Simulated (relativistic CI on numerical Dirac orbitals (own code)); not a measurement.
**Pu XLII: computed level list**

Computed by Dirac-Coulomb-Breit CI, orbitals from a KLI potential per configuration, model QED (radiative potential, 1s self-energy scaled to tabulated hydrogen-like ionisation energies), unscaled Slater integrals (own radial code, finite nucleus).

Configuration list (outside the closed core [Ar] 3d10): 4s2 4p6 4d10 4f7, 4s2 4p6 4d9 4f8, 4s2 4p6 4d10 4f6 5s, 4s2 4p5 4d10 4f8, 4s2 4p6 4d10 4f6 5p, 4s2 4p6 4d10 4f5 5s2, 4s 4p6 4d10 4f8, 4s2 4p6 4d10 4f6 6s, 4p6 4d10 4f9, 4p6 4d10 4f7 5s2. Levels of other configurations are missing.

```tsv
No.	Configuration	Term	J	E (eV)	%	Next component (%)	Landé g
41	4s2 4p6 4d10 4f7	6G°	9/2	35.8200	22	16 2G°	1.070
42	4s2 4p6 4d10 4f7	6F°	5/2	36.3588	33	14 4D°	1.097
43	4s2 4p6 4d10 4f7	6G°	11/2	36.6565	22	22 2I°	1.062
44	4s2 4p6 4d10 4f7	4G°	7/2	36.7861	34	18 4H°	0.982
45	4s2 4p6 4d10 4f7	2K°	15/2	36.9702	23	22 4K°	1.068
46	4s2 4p6 4d10 4f7	4I°	15/2	37.2096	28	19 6H°	1.124
47	4s2 4p6 4d10 4f7	4I°	13/2	37.2513	20	15 2I°	1.077
48	4s2 4p6 4d10 4f7	4L°	17/2	37.6345	27	25 2L°	1.031
49	4s2 4p6 4d10 4f7	6F°	3/2	37.6748	35	20 6G°	0.757
50	4s2 4p6 4d10 4f7	2H°	9/2	37.6836	31	25 4I°	0.986
51	4s2 4p6 4d10 4f7	4G°	7/2	37.7710	15	13 6P°	1.222
52	4s2 4p6 4d10 4f7	2M°	19/2	38.0969	27	26 4L°	1.054
53	4s2 4p6 4d10 4f7	2I°	13/2	38.4596	37	32 4I°	1.057
54	4s2 4p6 4d10 4f7	4H°	9/2	38.6537	27	18 4G°	1.066
55	4s2 4p6 4d10 4f7	4H°	11/2	38.6917	27	17 4I°	1.077
56	4s2 4p6 4d10 4f7	4L°	17/2	38.7607	33	26 4K°	1.071
57	4s2 4p6 4d10 4f7	4H°	13/2	38.9981	19	17 4L°	1.050
58	4s2 4p6 4d10 4f7	6H°	7/2	39.0875	16	16 6G°	1.042
59	4s2 4p6 4d10 4f7	4D°	1/2	39.2954	72	21 2P°	0.321
60	4s2 4p6 4d10 4f7	4D°	3/2	39.4195	46	21 4F°	1.069
61	4s2 4p6 4d10 4f7	4H°	7/2	40.0110	23	19 4F°	1.057
62	4s2 4p6 4d10 4f7	4G°	5/2	40.1872	41	35 2F°	0.754
63	4s2 4p6 4d10 4f7	2I°	11/2	41.0505	20	19 4K°	1.019
64	4s2 4p6 4d10 4f7	4G°	9/2	41.0686	31	24 6D°	1.190
65	4s2 4p6 4d10 4f7	4D°	5/2	41.5442	41	22 4P°	1.272
66	4s2 4p6 4d10 4f7	2G°	7/2	41.7537	27	24 4G°	0.980
67	4s2 4p6 4d10 4f7	2I°	13/2	41.8730	21	20 2K°	1.032
68	4s2 4p6 4d10 4f7	2L°	17/2	42.1986	25	23 4L°	1.043
69	4s2 4p6 4d10 4f7	4K°	15/2	42.2331	30	28 4L°	1.058
70	4s2 4p6 4d10 4f7	4L°	19/2	42.5673	45	22 4N°	1.066
71	4s2 4p6 4d10 4f7	4G°	11/2	42.9899	29	19 6I°	1.174
72	4s2 4p6 4d10 4f7	4F°	9/2	43.3755	22	22 2G°	1.136
73	4s2 4p6 4d10 4f7	6P°	5/2	43.6754	30	14 4G°	1.199
74	4s2 4p6 4d10 4f7	2I°	13/2	44.2229	30	26 6I°	1.109
75	4s2 4p6 4d10 4f7	4K°	17/2	44.4716	26	24 2L°	1.064
76	4s2 4p6 4d10 4f7	2F°	7/2	44.9061	23	12 4D°	1.101
77	4s2 4p6 4d10 4f7	4I°	9/2	44.9818	33	21 2G°	0.962
78	4s2 4p6 4d10 4f7	6I°	15/2	45.0355	22	22 2L°	1.058
79	4s2 4p6 4d10 4f7	2Q°	23/2	45.1235	53	45 4N°	1.032
80	4s2 4p6 4d10 4f7	2D°	3/2	45.1507	28	19 6D°	1.072
81	4s2 4p6 4d10 4f7	4G°	11/2	45.5725	20	19 4H°	1.042
82	4s2 4p6 4d10 4f7	4F°	3/2	45.8094	34	28 4D°	0.954
83	4s2 4p6 4d10 4f7	2P°	1/2	46.2018	32	27 6F°	0.474
84	4s2 4p6 4d10 4f7	4N°	21/2	46.3987	53	39 2N°	1.048
85	4s2 4p6 4d10 4f7	2Q°	25/2	46.8020	100		1.034
```

Energies count from the lowest computed level; ° marks odd parity.

The mean weight of the leading LS term, summed over parents, in these 45 levels is 32 %, and that of the leading jj configuration (from the same eigenvectors) 76 %, so the LS labels are nominal.

At this charge energies of transitions that change n are usually good to better than 1 %, and those within a shell (Δn = 0) to a few per cent.

LS names give the leading component of a level, which can be under half, so a name can repeat, a term be missing and a line seem to break the LS rules.

Time and hardware: the calculation behind this took 7.6 s of wall time on one thread (processor not recorded).
